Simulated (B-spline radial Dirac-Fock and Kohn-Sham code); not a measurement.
Photoemission from Ra at Ga Kα (9251.7 eV), detector at θ = 45°, φ = 0°

System: the Ra atom in the configuration [Rn] 7s2. These are calculated numbers from a B-spline atomic structure program; the model is Dirac-Hartree-Slater photoionisation with a Latter tail; cross sections with all multipoles, angular parameters from the dipole term and its interference with E2. Thresholds are tabulated edges, those marked * orbital energies of the model. For linearly polarised light dσ/dΩ = σ/(4π) [1 + β P₂(cos θ) + (δ + γ cos²θ) sin θ cos φ], with θ from the polarisation vector and φ the angle between the beam and the projection of the electron momentum on the plane normal to the polarisation. The dipole factor is 1 + βP₂ and the non-dipole term is the rest of the bracket. Open shells are filled statistically over j.

| subshell | threshold (eV) | σ (kb) | β | γ | δ | dipole factor | non-dipole term | dσ/dΩ (kb/sr) |
| --- | --- | --- | --- | --- | --- | --- | --- | --- |
| 3s | 4822.0 | 5.66 | 1.86 | 0.24 | -0.005 | 1.465 | +0.082 | 0.696 |
| 3p1/2 | 4490.0 | 8.12 | 1.58 | 0.03 | -0.002 | 1.396 | +0.008 | 0.907 |
| 3p3/2 | 3792.0 | 15.1 | 1.68 | 0.05 | 0.026 | 1.421 | +0.036 | 1.75 |
| 3d3/2 | 3248.0 | 10.9 | 1.31 | 0.89 | 0.140 | 1.329 | +0.413 | 1.51 |
| 3d5/2 | 3105.0 | 14.0 | 1.22 | 0.98 | 0.145 | 1.304 | +0.449 | 1.96 |
| 4s | 1208.0 | 1.70 | 1.88 | -0.10 | -0.005 | 1.469 | -0.038 | 0.194 |
| 4p1/2 | 1058.0 | 2.13 | 1.66 | 0.20 | -0.006 | 1.414 | +0.066 | 0.250 |
| 4p3/2 | 879.0 | 3.73 | 1.76 | 0.28 | 0.023 | 1.440 | +0.115 | 0.462 |
| 4d3/2 | 636.0 | 2.30 | 1.36 | 1.14 | 0.116 | 1.340 | +0.484 | 0.333 |
| 4d5/2 | 603.0 | 2.95 | 1.21 | 1.17 | 0.132 | 1.301 | +0.507 | 0.424 |
| 4f5/2 | 299.0 | 0.376 | 0.82 | 1.54 | 0.365 | 1.205 | +0.801 | 0.0600 |
| 4f7/2 | 299.0 | 0.455 | 0.79 | 1.53 | 0.378 | 1.197 | +0.807 | 0.0725 |
| 5s | 254.0 | 0.425 | 1.88 | -0.13 | -0.005 | 1.470 | -0.051 | 0.0480 |
| 5p1/2 | 200.0 | 0.482 | 1.66 | 0.25 | -0.007 | 1.416 | +0.085 | 0.0575 |
| 5p3/2 | 153.0 | 0.820 | 1.77 | 0.34 | 0.022 | 1.443 | +0.135 | 0.103 |
| 5d3/2 | 68.00 | 0.395 | 1.36 | 1.18 | 0.112 | 1.340 | +0.496 | 0.0576 |
| 5d5/2 | 68.00 | 0.501 | 1.20 | 1.20 | 0.130 | 1.300 | +0.516 | 0.0724 |
| 6s | 38.98* | 0.0816 | 1.88 | -0.14 | -0.005 | 1.470 | -0.054 | 0.00919 |
| 6p1/2 | 24.33* | 0.0770 | 1.67 | 0.26 | -0.007 | 1.417 | +0.088 | 0.00922 |
| 6p3/2 | 18.06* | 0.122 | 1.78 | 0.35 | 0.022 | 1.444 | +0.139 | 0.0153 |
| 7s | 4.55* | 0.00771 | 1.88 | -0.14 | -0.005 | 1.470 | -0.054 | 0.000869 |
